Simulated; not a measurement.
The lawrencium ion Lr78+, configuration [Ar] 3d7.

Method: scalar-relativistic Kohn-Sham, PBEsol, spin-polarised, spherical densities, finite nucleus; open shells are filled with parallel spins first (spin-orbit coupling, left out, can overturn this in heavy ions); Fermi nuclear charge, rms radius 5.95 fm (estimated from 0.836 A^(1/3) + 0.57 fm); computed with a radial shooting solver on a logarithmic mesh with Libxc functionals.

Energy parts (Ry):
part                        energy
total                  -61514.6659
kinetic                 79242.2146
electron-nucleus      -147232.7067
Hartree                  7146.7508
exchange-correlation     -670.9246

Orbitals (lengths in bohr, moments of r in powers of bohr; r(90%) holds 90 % of the orbital's charge):
orbital	occ.	eigenvalue (Ry)	r(90%)	<r^2>
1s up	1	-11751.79	0.0215	0.0001869
1s down	1	-11751.77	0.0215	0.0001869
2s up	1	-2655.848	0.0751	0.002729
2s down	1	-2654.527	0.0750	0.002727
2p up	3	-2196.875	0.0756	0.002612
2p down	3	-2195.656	0.0756	0.002609
3s up	1	-989.3547	0.177	0.01668
3s down	1	-987.5456	0.177	0.01670
3p up	3	-861.6793	0.188	0.01841
3p down	3	-859.9799	0.188	0.01844
3d up	5	-778.2038	0.175	0.01509
3d down	2	-776.1026	0.175	0.01513

The highest occupied level is 3d down at -10559.4 eV. The density falls to 0.001 e/bohr^3 at r = 0.44 bohr. The spin density at the nucleus is -495 e/bohr^3 (1s -79, 2s -1115, 3s 699). For comparison, the ionisation energy in NIST's Atomic Spectra Database is 10520 eV (theoretical). In exact Kohn-Sham theory the highest level is minus the ionisation energy, but local and semilocal functionals leave it too shallow, through self-interaction and a potential that decays too fast; potentials with the right tail come closer.

The calculation behind this needed 0.13 s of wall time on one thread (processor not recorded).
